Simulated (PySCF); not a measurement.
Delta-SCF ions had no search for a lower state. Excitations are Tamm–Dancoff values on a coarser integration grid. The basis has no diffuse functions, so Rydberg states are missing or too high.

Cartesian coordinates (Å):
SMILES: COc1cccc2cccc-2c1
```xyz
22

C     -3.3854     0.9296     0.0240
O     -2.7795    -0.2402    -0.4409
C     -1.4328    -0.3996    -0.3539
C     -1.0217    -1.6405    -0.8746
C      0.2430    -2.1977    -0.9799
C      1.4823    -1.6737    -0.5919
C      1.7529    -0.4512     0.0014
C      3.0214     0.0318     0.3740
C      2.8562     1.3010     0.9370
C      1.4953     1.6571     0.9386
C      0.7635     0.6071     0.3695
C     -0.6207     0.5928     0.1983
H     -3.0304     1.8260    -0.5159
H     -4.4620     0.8149    -0.1568
H     -3.2234     1.0813     1.1064
H     -1.8565    -2.2401    -1.2491
H      0.2727    -3.1926    -1.4331
H      2.3525    -2.3113    -0.7811
H      3.9604    -0.5041     0.2397
H      3.6649     1.9263     1.3202
H      1.0709     2.5875     1.3152
H     -1.1237     1.4954     0.5528
```
Charge 0, spin multiplicity 1.

Task: What is the computed T1 excitation (TDA), brightest of the four lowest singlets (TDA), total energy, vertical ionisation energy (Delta-SCF), S1–T1 gap (TDA), LUMO, dipole moment and HOMO (PBE0-D4/def2-TZVP // PBE0-D4/def2-SVP (PySCF))?

Result: 
| Property | Result |
|---|---|
| T1 excitation (TDA) | 1.70 eV |
| brightest of the four lowest singlets (TDA) | 5.34 eV |
| total energy | -499.9670 Ha |
| vertical ionisation energy (Delta-SCF) | 6.93 eV |
| S1–T1 gap (TDA) | 0.58 eV |
| LUMO | -2.09 eV |
| dipole moment | 0.336 e·Å |
| HOMO | -5.37 eV |
